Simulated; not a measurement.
The mean radii <r> (bohr) of the occupied orbitals of an atom or ion are listed with their occupations. Method: scalar-relativistic Kohn-Sham, BP86, spin-polarised, spherical densities, finite nucleus; Fermi nuclear charge, rms radius of each element as measured or else 0.836 A^(1/3) + 0.57 fm; computed with a radial shooting solver on a logarithmic mesh with Libxc functionals.

orbital  occ.      <r>
1s up       1  0.01033
1s down     1  0.01033
2s up       1  0.04335
2s down     1  0.04335
2p up       3  0.04306
2p down     3  0.04306
3s up       1   0.1129
3s down     1   0.1129
3p up       3   0.1216
3p down     3   0.1216
3d up       5   0.1120
3d down     5   0.1120
4s up       1   0.2409
4s down     1   0.2409
4p up       3   0.2683
4p down     3   0.2683
4d up       5   0.2770
4d down     5   0.2770
4f up       7   0.2639
4f down     7   0.2639
5s up       1   0.4785
5s down     1   0.4785
5p up       3   0.5508
5p down     3   0.5508
5d up       5   0.6250
5d down     5   0.6245
6s up       1   0.9975
6s down     1   0.9934
6p up       3    1.249
5f up       7   0.7742
5f down     7   0.7700
6p down     2    1.245
7s up       1    2.460
6d up       5    1.817
7s down     1    2.525
6d down     2    1.863
6f up       1    16.51

Name the element and its charge. Open shells, if any, are filled with parallel spins first.

Answer. Z = 109, meitnerium, charge 0: Mt in [Hg] 5f14 6p5 6d7 7s2 6f1. The 1s radius gives Z: for a bare nucleus <r> = (2 gamma + 1)/(2Z) with gamma = sqrt(1 - (Z/c)^2), 0.01015 bohr for Z = 109, and screening makes it slightly larger (0.01033 here). The occupations add up to 109, and the charge is Z minus that.

Timing: the run behind this took 1.4 s on one thread (processor not recorded).
